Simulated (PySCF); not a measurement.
# Telling isomers of C8H11F3 apart by NMR

- geometry from GFN2-xTB
- GIAO PBE0/pcSseg-1 shieldings
- code: PySCF 2.14.0 with density-fitted response routines
- in vacuum, one averaged value for each set of equivalent atoms, single conformer, relativity neglected

References, each an isolated molecule treated in the same way: TMS for 1H, 13C. Splittings of carbon signals by F and P are missing where no couplings were computed. Where no couplings were computed, multiplicities follow the n + 1 count of equivalent neighbours, and m marks all less simple cases (inequivalent or close neighbours, rings, F or P nearby). Shifts are as computed. Against solution values, carbons near 30 ppm lie about +3 ppm off and those near 130 ppm about +5 ppm. Of 1211 compounds with measured shifts, 218 miss one by over three times the rms of a fit or turn the order of signals round; such compounds aren't used in these exercises.

(1) Tabulate the signals of `FC(F)(F)C[C@H]1[C@@H]2CC[C@H]1C2`, `C=C(C(F)=C(F)F)C(C)(C)C` and their relative energies.

(2) What is the quickest way to tell FC(F)(F)C[C@H]1[C@@H]2CC[C@H]1C2 from C=C(C(F)=C(F)F)C(C)(C)C?

## Answers

(1) 
| SMILES | carbon types | δC | δH | E rel. (kcal/mol) |
| --- | --- | --- | --- | --- |
| FC(F)(F)C[C@H]1[C@@H]2CC[C@H]1C2 | 1×C 3×CH 4×CH2 | 136.8, 47.5, 43.3, 36.9, 36.1, 30.3 | 2.32 (m, 2H), 2.30 (m, 2H), 1.95 (m, 1H), 1.78 (m, 2H), 1.73 (m, 2H), 1.58 (m, 1H), 0.92 (m, 1H) | 0.0 |
| C=C(C(F)=C(F)F)C(C)(C)C | 4×C 1×CH2 3×CH3 | 169.1, 155.4, 141.4, 123.7, 38.0, 31.4 | 5.69 (m, 1H), 5.68 (m, 1H), 1.29 (s, 9H) | 34.8 |

Energies are electronic energies at PBE0/pcSseg-1 on these geometries, without zero-point or thermal terms, each for the one conformer computed, which needn't be the lowest.

(2) Both give the same number of carbon signals, but DEPT or the intensities differ. The first has an sp3 CH in a ring at 47.5 ppm, the second a terminal =CH2 carbon at 123.7 ppm. Their most deshielded carbons lie at 136.8 and 169.1 ppm. In the proton spectra the most deshielded non-exchanging signals are 2.32 (m, 2H) and 5.69 (m, 1H).

Of two timed runs behind this (PBE0/pcSseg-1 NMR shielding; inputs of 22 atoms), the shorter took 92 s of wall time and the longer 2.8 min, on one thread of Arm Neoverse N1 (where recorded). Some hosts were shared with other jobs.
